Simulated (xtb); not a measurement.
xtb input (GFN2-xTB):

```bash
xtb mol.xyz --gfn 2 --sp --chrg -1 --uhf 0
```
mol.xyz:
```
11

C      1.72830850    -2.35905216     1.58732818
C      1.08629982    -1.36523260     0.94333449
C      0.49458917    -0.43818947     0.34466740
C     -0.18043151     0.51728861    -0.29106834
C     -0.71335768     1.47198747    -0.88565211
C     -1.94102360     2.01057711    -1.48720625
H      2.23250426    -3.15320510     1.04652753
H      1.76619538    -2.40186160     2.67088230
H     -1.79789622     2.24484746    -2.54928673
H     -2.80862498     1.33119335    -1.42202323
H     -2.23848675     2.95475209    -1.01452004
```

Output:

```
           -------------------------------------------------
          |                Calculation Setup                |
           -------------------------------------------------

           -------------------------------------------------
          |                 G F N 2 - x T B                 |
           -------------------------------------------------

        Reference                      10.1021/acs.jctc.8b01176
      * Hamiltonian:
        H0-scaling (s, p, d)           1.850000    2.230000    2.230000
        zeta-weighting                 0.500000
      * Dispersion:
        s8                             2.700000
        a1                             0.520000
        a2                             5.000000
        s9                             5.000000
      * Repulsion:
        kExp                           1.500000    1.000000
        rExp                           1.000000
      * Coulomb:
        alpha                          2.000000
        third order                    shell-resolved
        anisotropic                    true
        a3                             3.000000
        a5                             4.000000
        cn-shift                       1.200000
        cn-exp                         4.000000
        max-rad                        5.000000

          ...................................................
          :                      SETUP                      :
          :.................................................:
          :  # basis functions                  29          :
          :  # atomic orbitals                  29          :
          :  # shells                           17          :
          :  # electrons                        30          :
          :  max. iterations                   250          :
          :  Hamiltonian                  GFN2-xTB          :
          :  restarted?                      false          :
          :  GBSA solvation                  false          :
          :  PC potential                    false          :
          :  electronic temp.          300.0000000     K    :
          :  accuracy                    1.0000000          :
          :  -> integral cutoff          0.2500000E+02      :
          :  -> integral neglect         0.1000000E-07      :
          :  -> SCF convergence          0.1000000E-05 Eh   :
          :  -> wf. convergence          0.1000000E-03 e    :
          :  Broyden damping             0.4000000          :
          :  net charge                         -1          :
          :  unpaired electrons                  0          :
          ...................................................

 iter      E             dE          RMSdq      gap      omega  full diag
   1    -15.7289441 -0.157289E+02  0.605E+00    2.87       0.0  T
   2    -15.7596535 -0.307093E-01  0.348E+00    2.37       1.0  T
   3    -15.7430849  0.165685E-01  0.177E+00    2.71       1.0  T
   4    -15.7567006 -0.136157E-01  0.897E-01    2.41       1.0  T
   5    -15.7647064 -0.800573E-02  0.278E-01    2.43       1.0  T
   6    -15.7654741 -0.767774E-03  0.113E-01    2.44       1.0  T
   7    -15.7655468 -0.726261E-04  0.557E-02    2.46       1.0  T
   8    -15.7655803 -0.335510E-04  0.172E-02    2.45       1.8  T
   9    -15.7655809 -0.608064E-06  0.607E-03    2.45       5.0  T
  10    -15.7655814 -0.475224E-06  0.131E-03    2.45      22.9  T
  11    -15.7655814 -0.238944E-08  0.662E-04    2.45      45.6  T
  12    -15.7655814 -0.209699E-08  0.118E-04    2.45     255.6  T

   *** convergence criteria satisfied after 12 iterations ***

         #    Occupation            Energy/Eh            Energy/eV
      -------------------------------------------------------------
         1        2.0000           -0.4366016             -11.8805
       ...           ...                  ...                  ...
         9        2.0000           -0.2692353              -7.3263
        10        2.0000           -0.2490030              -6.7757
        11        2.0000           -0.2174750              -5.9178
        12        2.0000           -0.2116254              -5.7586
        13        2.0000           -0.1736290              -4.7247
        14        2.0000           -0.1424283              -3.8757
        15        2.0000           -0.0841728              -2.2905 (HOMO)
        16                          0.0058027               0.1579 (LUMO)
        17                          0.0240573               0.6546
        18                          0.1607125               4.3732
        19                          0.1692970               4.6068
        20                          0.2731017               7.4315
       ...                                ...                  ...
        29                          1.7231867              46.8903
      -------------------------------------------------------------
                  HL-Gap            0.0899755 Eh            2.4484 eV
             Fermi-level           -0.0391850 Eh           -1.0663 eV

 SCC (total)                   0 d,  0 h,  0 min,  0.007 sec
 SCC setup                      ...        0 min,  0.000 sec (  2.147%)
 Dispersion                     ...        0 min,  0.000 sec (  1.702%)
 classical contributions        ...        0 min,  0.000 sec (  0.490%)
 integral evaluation            ...        0 min,  0.001 sec ( 12.615%)
 iterations                     ...        0 min,  0.004 sec ( 54.274%)
 molecular gradient             ...        0 min,  0.002 sec ( 26.444%)
 printout                       ...        0 min,  0.000 sec (  2.096%)

         :::::::::::::::::::::::::::::::::::::::::::::::::::::
         ::                     SUMMARY                     ::
         :::::::::::::::::::::::::::::::::::::::::::::::::::::
         :: total energy             -15.404962072591 Eh    ::
         :: gradient norm              0.018981576451 Eh/a0 ::
         :: HOMO-LUMO gap              2.448358113087 eV    ::
         ::.................................................::
         :: SCC energy               -15.765616535435 Eh    ::
         :: -> isotropic ES            0.116663632040 Eh    ::
         :: -> anisotropic ES          0.022052979313 Eh    ::
         :: -> anisotropic XC          0.014872549633 Eh    ::
         :: -> dispersion             -0.006328463841 Eh    ::
         :: repulsion energy           0.360654462844 Eh    ::
         :: add. restraining           0.000000000000 Eh    ::
         :: total charge              -1.000000000000 e     ::
         :::::::::::::::::::::::::::::::::::::::::::::::::::::

           -------------------------------------------------
          |                Property Printout                |
           -------------------------------------------------

    * Orbital Energies and Occupations

         #    Occupation            Energy/Eh            Energy/eV
      -------------------------------------------------------------
         1        2.0000           -0.4366016             -11.8805
       ...           ...                  ...                  ...
         3        2.0000           -0.3743627             -10.1869
         4        2.0000           -0.3553129              -9.6686
         5        2.0000           -0.3284623              -8.9379
         6        2.0000           -0.3269753              -8.8975
         7        2.0000           -0.3246125              -8.8332
         8        2.0000           -0.2863821              -7.7929
         9        2.0000           -0.2692353              -7.3263
        10        2.0000           -0.2490030              -6.7757
        11        2.0000           -0.2174750              -5.9178
        12        2.0000           -0.2116254              -5.7586
        13        2.0000           -0.1736290              -4.7247
        14        2.0000           -0.1424283              -3.8757
        15        2.0000           -0.0841728              -2.2905 (HOMO)
        16                          0.0058027               0.1579 (LUMO)
        17                          0.0240573               0.6546
        18                          0.1607125               4.3732
        19                          0.1692970               4.6068
        20                          0.2731017               7.4315
        21                          0.3179378               8.6515
        22                          0.3472290               9.4486
        23                          0.3588669               9.7653
        24                          0.3811718              10.3722
        25                          0.4823918              13.1265
        26                          0.5198670              14.1463
       ...                                ...                  ...
        29                          1.7231867              46.8903
      -------------------------------------------------------------
                  HL-Gap            0.0899755 Eh            2.4484 eV
             Fermi-level           -0.0391850 Eh           -1.0663 eV

     #   Z          covCN         q      C6AA      α(0)
     1   6 C        2.832    -0.192    33.048     9.420
     2   6 C        1.962    -0.087    33.442     9.339
     3   6 C        1.963    -0.163    35.738     9.654
     4   6 C        1.963    -0.079    33.213     9.307
     5   6 C        1.960    -0.205    37.069     9.832
     6   6 C        3.749    -0.042    21.383     6.595
     7   1 H        0.925    -0.078     4.860     3.447
     8   1 H        0.925    -0.078     4.860     3.447
     9   1 H        0.924    -0.022     3.472     2.914
    10   1 H        0.923    -0.031     3.663     2.993
    11   1 H        0.924    -0.022     3.472     2.914

 Mol. C6AA /au·bohr⁶  :       1936.495377
 Mol. C8AA /au·bohr⁸  :      47333.356758
 Mol. α(0) /au        :         69.863773

Wiberg/Mayer (AO) data.
largest (>0.10) Wiberg bond orders for each atom

 ---------------------------------------------------------------------------
     #   Z sym  total        # sym  WBO       # sym  WBO       # sym  WBO
 ---------------------------------------------------------------------------
     1   6 C    3.797 --     2 C    1.568     7 H    0.957     8 H    0.957
                             3 C    0.120     5 C    0.117
     2   6 C    3.964 --     3 C    2.189     1 C    1.568     5 C    0.192
     3   6 C    3.926 --     2 C    2.189     4 C    1.447     1 C    0.120
     4   6 C    3.966 --     5 C    2.375     3 C    1.447
     5   6 C    3.808 --     4 C    2.375     6 C    1.025     2 C    0.192
                             1 C    0.117
     6   6 C    3.975 --     5 C    1.025    11 H    0.976     9 H    0.976
                            10 H    0.970
     7   1 H    0.986 --     1 C    0.957
     8   1 H    0.986 --     1 C    0.957
     9   1 H    0.995 --     6 C    0.976
    10   1 H    0.991 --     6 C    0.970
    11   1 H    0.995 --     6 C    0.976
 ---------------------------------------------------------------------------

Topologies differ in total number of bonds
Writing topology from bond orders to xtbtopo.mol

molecular dipole:
                 x           y           z       tot (Debye)
 q only:       -0.759       0.936      -0.651
   full:       -0.984       0.868      -0.684       3.762
molecular quadrupole (traceless):
                xx          xy          yy          xz          yz          zz
 q only:        1.990      13.765      -5.743      -9.253      12.178       3.753
  q+dip:        1.560       8.132      -4.361      -5.666       8.141       2.801
   full:        1.916       9.926      -5.583      -7.036      10.257       3.668

           -------------------------------------------------
          | TOTAL ENERGY              -15.404962072591 Eh   |
          | GRADIENT NORM               0.018981576451 Eh/α |
Note: The following floating-point exceptions are signalling: IEEE_UNDERFLOW_FLAG IEEE_DENORMAL
normal termination of xtb
          | HOMO-LUMO GAP               2.448358113087 eV   |
           -------------------------------------------------

------------------------------------------------------------------------
------------------------------------------------------------------------
 total:
 SCF:
```
